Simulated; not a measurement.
Several starts with the same atoms were relaxed. H3O4Si, drawn as [O][Si](O)(O)O. Multiplicity 2 throughout.

Start A:

```xyz
8

O     -1.2567     0.8483     1.1470
Si    -0.2525     0.0954     0.1747
O     -0.8079    -1.1593    -0.6760
O      0.7129     0.9552    -0.7946
O      0.6160    -0.4845     1.4730
H     -0.8820    -1.0912    -1.6230
H      0.4946     1.8654    -0.9750
H      1.3758    -1.0293     1.2740
```
Charge 0, spin multiplicity 2.

The numbers are results of PBE0/def2-TZVP, unrestricted as run, not measurements.

|  | start | first stationary point | final structure | point group; torsions O3-Si2-O4-H7, O3-Si2-O5-H8 (°) | ΔE (kcal/mol) |
|---|---|---|---|---|---|
| A | torsions set: O3-Si2-O4-H7 = 120 deg, O3-Si2-O5-H8 = 60 deg | minimum | same bonds | C1; 143, 101 | 1.8 |
| B | reference geometry (rough xTB geometry) | minimum | same bonds | C1; -175, -62 | 0.0 |
| C | torsions set: O3-Si2-O4-H7 = 180 deg, O3-Si2-O5-H8 = 0 deg | minimum | same bonds | C1; 178, 15 | 0.0 |
| D | torsions set: O3-Si2-O4-H7 = 60 deg, O3-Si2-O5-H8 = 0 deg | minimum | same bonds | C1; -175, -62 | 0.0 |
| E | torsions set: O3-Si2-O4-H7 = 90 deg, O3-Si2-O5-H8 = 90 deg | minimum | same bonds | C1; 70, 161 | 1.0 |
| F | torsions set: O3-Si2-O4-H7 = 90 deg, O3-Si2-O5-H8 = 60 deg | minimum | same bonds | C1; 70, 161 | 1.0 |
| G | flat 2D drawing taken as the geometry | first-order saddle (Cs; mode on H/O; against the end: sorted bond angles differing by up to 64°) | same bonds | C1; 21, 21 | 1.8 |

A symmetric start tends to keep its symmetry and may stop on a saddle point; such points were followed down their imaginary modes. ΔE is the electronic energy of the final structure above the lowest one found. Bonds are judged by distance (1.2 times the sum of covalent radii, 1.32 for bridging hydrogen, 1.5 where pieces are held stiffly; atoms across a flat four-ring of two O, N, S or halogen bridges, and doubly bridged s-block atoms, are not joined). These are local relaxations, not a global search.
